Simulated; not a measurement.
Species: Bh+. Configuration: [Rn] 5f12 6d6 7s2 (not the ground configuration).

All-electron calculation, Dirac Kohn-Sham, BLYP, spin-unpolarised, spherical densities, finite nucleus; open shells fill j = l - 1/2 first; Fermi nuclear charge, rms radius 5.97 fm (estimated from 0.836 A^(1/3) + 0.57 fm). Program: a radial shooting solver on a logarithmic mesh with Libxc functionals.

Energy parts (eV):
part                       energy
total                 -1137206.10
kinetic                1547443.41
electron-nucleus      -3076889.68
Hartree                 409685.25
exchange-correlation    -17445.08

Orbitals (lengths in bohr, moments of r in powers of bohr):
orbital  occ.  eigenvalue (eV)      <r^2>
1s1/2       2        -169281.9  0.0001652
2s1/2       2        -33659.74   0.002366
2p1/2       2        -32720.67   0.001554
2p3/2       4        -24328.80   0.002704
3s1/2       2        -8912.336    0.01551
3p1/2       2        -8460.508    0.01364
3p3/2       4        -6453.105    0.01961
3d3/2       4        -5744.005    0.01443
3d5/2       6        -5381.681    0.01597
4s1/2       2        -2489.407    0.07005
4p1/2       2        -2272.281    0.06834
4p3/2       4        -1710.996    0.09294
4d3/2       4        -1371.199    0.08904
4d5/2       6        -1276.293    0.09622
4f5/2       6        -829.2313    0.08401
4f7/2       8        -801.8626    0.08721
5s1/2       2        -627.6493     0.2761
5p1/2       2        -533.3761     0.2891
5p3/2       4        -378.2411     0.3908
5d3/2       4        -240.2874     0.4511
5d5/2       6        -217.6171     0.4889
6s1/2       2        -113.8811      1.199
6p1/2       2         -81.8169      1.403
5f5/2       6         -58.3375     0.7432
5f7/2       6         -53.9968     0.7801
6p3/2       4         -51.7986      2.059
6d3/2       4         -16.2392      3.940
7s1/2       2         -15.5421      7.712
6d5/2       2         -13.9871      4.545

The highest occupied level is 6d5/2 at -13.987 eV. The electron density at the nucleus is 2.245e+07 e/bohr^3. The density falls to 0.001 e/bohr^3 at r = 4.31 bohr.

Cost: the calculation behind this needed 0.15 s on one thread (processor not recorded).
